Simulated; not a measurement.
`C=[N][GeH]([F])[Cl]` + HI → `[F][GeH]([Cl])[I]` + `C=N` at 298.15 K and 1 bar (ligand exchange at a Ge–N bond).

Calculated with an electronic-structure code (gas phase, PBE0-D4/def2-TZVP geometries, no zero-point term in ΔE). CCSD(T)/CBS is the MP2 limit (def2-TZVPP, def2-QZVPP) plus CCSD(T) − MP2 in def2-TZVPP, frozen cores. This one scheme is used for every species. def2 core potentials past Kr. For Ge, I outer-core shells are correlated without core-valence functions, which leaves a few kJ/mol of doubt a bond. Scalar relativity is left out up to krypton. Each species was taken in one conformer, which may not be the lowest.

```
              species  CCSD(T)/CBS energy (Eh)  H − E (kJ/mol)  S (J/(mol·K))
`C=[N][GeH]([F])[Cl]`              -2730.30204           131.9          348.1
                   HI               -298.03592            22.7          206.5
  `[F][GeH]([Cl])[I]`              -2933.83800            50.6          347.6
                `C=N`                -94.52360           115.3          227.0
```

H − E and S are ideal-gas, rigid-rotor, harmonic terms from PBE0-D4/def2-TZVP, for one conformer and one mirror image of each species. 1 Eh = 2625.50 kJ/mol, R = 8.31446 J/(mol·K).

By hand: ΔE, ΔH, ΔS and ΔG.

ΔE = (-2933.83800) + (-94.52360) − (-2730.30204) − (-298.03592) = -0.02364 Eh = -62.1 kJ/mol. Δ(H − E) = 50.6 + 115.3 − 131.9 − 22.7 = 11.3, so ΔH = -50.8 kJ/mol. ΔS = 347.6 + 227.0 − 348.1 − 206.5 = 20.0 J/(mol·K). ΔG = -50.8 − 298.15 × (20.0)/1000 = -56.8 kJ/mol.

By hand: the equilibrium constant, and the temperature at which ΔG would vanish if ΔH and ΔS stayed fixed.

log₁₀ K = −ΔG/(RT ln 10) = 10.0. ΔH and −TΔS have one sign here, so there is no such temperature.

ΔH outweighs TΔS. A doubt of 5 kJ/mol in ΔE shifts log₁₀ K by 0.9 here. Other conformers and mirror images would add mixing entropy, several J/(mol·K) or more a flexible species. These are equilibria of isolated gas molecules and say nothing of rates. Largest T1 diagnostic: 0.012 (customary marks: 0.02 for closed shells, 0.045 for open ones).

Wall times of runs on species here (2 to 8 atoms): PBE0-D4/def2-TZVPP single point (4 runs), 0.35 to 4 s each on 2 to 4 threads; CCSD(T)/def2-QZVPP single point (2 runs), 2.6 to 21 s each on 2 threads; MP2/def2-QZVPP single point (2 runs), 12 to 17 s each on 4 threads; PBE0-D4/def2-TZVP relaxation (4 runs), 2 to 35 s each on 2 to 4 threads; CCSD(T)/def2-TZVPP single point (4 runs), 0.8 s to 2.4 min each on 2 to 4 threads; PBE0-D4/def2-TZVP vibrational analysis (4 runs), 3.6 s to 1.9 min each on 2 to 4 threads. They ran on Arm Neoverse N1 or Intel Xeon 6975P-C (where recorded). Some hosts were shared, and the program was a development build.
